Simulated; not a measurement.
Mo III, 40 electrons, occupied as [Kr] 4d4. All-electron calculation, scalar-relativistic Kohn-Sham, LDA (Slater exchange, VWN5 correlation), spin-unpolarised, spherical densities, finite nucleus; Fermi nuclear charge, rms radius 4.4091 fm. Program: a radial shooting solver on a logarithmic mesh with Libxc functionals.

Normalised radial functions P(r) = r R(r), r in bohr:

r	3p	4p	5s
0.001846	0.0038	0.0015	0.0223
0.002482	0.0064	0.0025	0.0287
0.00331	0.0108	0.0042	0.0364
0.004415	0.0181	0.0070	0.0455
0.005889	0.0303	0.0117	0.0559
0.007854	0.0504	0.0195	0.0670
0.01056	0.0841	0.0325	0.0777
0.01408	0.1362	0.0526	0.0851
0.01878	0.2154	0.0831	0.0857
0.02505	0.3301	0.1272	0.0747
0.03368	0.4886	0.1880	0.0460
0.04493	0.6715	0.2575	-0.0017
0.05992	0.8434	0.3213	-0.0636
0.07992	0.9242	0.3470	-0.1217
0.1066	0.7988	0.2886	-0.1433
0.1433	0.3516	0.1017	-0.0917
0.1911	-0.3726	-0.1857	0.0342
0.2549	-1.1539	-0.4600	0.1741
0.34	-1.6267	-0.5288	0.2150
0.4572	-1.5429	-0.2413	0.0719
0.6097	-1.0329	0.3111	-0.1833
0.8132	-0.4756	0.8348	-0.3474
1.085	-0.1406	1.0240	-0.2354
1.447	-0.0240	0.8273	0.1307
1.945	-0.0019	0.4548	0.5288
2.594	-0.0001	0.1712	0.6863
3.46	0.0000	0.0401	0.5511
4.615	0.0000	0.0051	0.2823
6.205	0.0000	0.0003	0.0828
8.275	0.0000	0.0000	0.0132
11.04	0.0000	0.0000	0.0009

3p: eigenvalue -397.57 eV, 1 radial node at r = 0.167 bohr, <r> = 0.431 bohr, 90 % of the charge inside 0.652 bohr. 4p: eigenvalue -56.905 eV, 2 radial nodes at r = 0.160, 0.524 bohr, <r> = 1.23 bohr, 90 % of the charge inside 1.82 bohr. 5s (empty): eigenvalue -17.997 eV, 4 radial nodes at r = 0.0445, 0.179, 0.498, 1.32 bohr, <r> = 2.90 bohr, 90 % of the charge inside 4.18 bohr.

The calculation behind this took 0.08 s of wall time on one thread (processor not recorded).
